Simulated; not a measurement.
All-electron atom: Er4+ in [Xe] 4f10. Method: Dirac Kohn-Sham, BP86, spin-unpolarised, spherical densities, point nucleus; open shells are shared between the two j in proportion to 2j + 1; computed with a radial shooting solver on a logarithmic mesh with Libxc functionals.

Spin-orbit splittings of the eigenvalues, e(l+1/2) - e(l-1/2), with zeta = 2 splitting/(2l+1) and mean radii in bohr:

| shell | occ. | splitting (eV) | zeta (eV) | <r> j=l-1/2 | <r> j=l+1/2 |
|---|---|---|---|---|---|
| 2p | 6 | 917.2 | 611.4 | 0.07147 | 0.07875 |
| 3p | 6 | 192.6 | 128.4 | 0.2146 | 0.2283 |
| 3d | 10 | 42.06 | 16.82 | 0.2013 | 0.2055 |
| 4p | 6 | 43.65 | 29.10 | 0.5157 | 0.5466 |
| 4d | 10 | 7.987 | 3.195 | 0.5733 | 0.5841 |
| 4f | 10 | 1.231 | 0.3518 | 0.7223 | 0.7321 |
| 5p | 6 | 6.439 | 4.293 | 1.323 | 1.407 |
| 5d | 0 | 0.7083 | 0.2833 | 1.839 | 1.871 |

Run time: the calculation behind this took 0.17 s of wall time on one thread of Arm Neoverse V2. The host was shared, so the time is rough.
